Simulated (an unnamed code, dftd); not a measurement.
System: SiHClF, charge 0, doublet. SiHClF (SMILES [SiH](Cl)F, doublet).
B3LYP-D3(BJ)/def2-TZVP minimum from the unnamed code:
```
Si
F 1 1.6025
H 1 1.4888 2 107.08
Cl 1 2.0590 3 108.25 2 116.77
```
Charge 0, spin multiplicity 2.

Quantity: enthalpy of formation at 298 K (by atomisation, with harmonic B3LYP-D3(BJ) thermal terms and the atoms' measured values of the G2/97 table; no spin-orbit terms), in kcal/mol. UHF or UKS for unpaired electrons; spin-orbit terms are left out. Correlated methods leave the cores frozen. Rows without X2C or -DK are non-relativistic. CBS(X,Y): correlation extrapolated as X^-3, Hartree-Fock from the larger set. A bracket is a step between two methods taken in the basis named. The functionals are non-relativistic, so their misses hold any scalar relativity. Double hybrids freeze cores in their MP2 part. 'core' is core correlation in cc-pwCVTZ (1s frozen past Ne), 'X2C' scalar relativity in cc-pVTZ-DK, both at CCSD(T). For partners of very few electrons the exact lower level stands in for a higher one.

```json
[
 {"level": "PBE-D3(BJ)/def2-TZVPD", "program": "unnamed code + dftd3", "enthalpy of formation at 298 K (kcal/mol)": "-93.0", "difference against the last row": "-2.9"},
 {"level": "r2SCAN-D3(BJ)/def2-TZVPD", "program": "unnamed code + dftd3", "enthalpy of formation at 298 K (kcal/mol)": "-93.3", "difference against the last row": "-3.2"},
 {"level": "PBE0-D3(BJ)/def2-TZVPD", "program": "unnamed code + dftd3", "enthalpy of formation at 298 K (kcal/mol)": "-86.4", "difference against the last row": "3.7"},
 {"level": "PBE0-D4/def2-TZVPD", "program": "unnamed code + dftd4", "enthalpy of formation at 298 K (kcal/mol)": "-86.4", "difference against the last row": "3.7"},
 {"level": "r2SCANh/def2-TZVPD", "program": "unnamed code", "enthalpy of formation at 298 K (kcal/mol)": "-89.8", "difference against the last row": "0.3"},
 {"level": "B2GP-PLYP-D3(BJ)/def2-TZVPD", "program": "unnamed code + dftd3", "enthalpy of formation at 298 K (kcal/mol)": "-86.0", "difference against the last row": "4.1"},
 {"level": "CCSD(T)/CBS(cc-pV(T+d)Z,cc-pV(Q+d)Z) + core + X2C", "program": "unnamed code", "enthalpy of formation at 298 K (kcal/mol)": "-89.6", "difference against the last row": "0.5"},
 {"level": "CCSDT(Q)/cc-pV(D+d)Z", "program": "unnamed code", "enthalpy of formation at 298 K (kcal/mol)": "-52.2", "difference against the last row": "37.9"},
 {"level": "CCSD(T)/CBS(cc-pV(T+d)Z,cc-pV(Q+d)Z) + [CCSDT(Q) - CCSD(T)]/cc-pV(D+d)Z + core + X2C", "program": "unnamed code", "enthalpy of formation at 298 K (kcal/mol)": "-90.1", "difference against the last row": "0.0"}
]
```
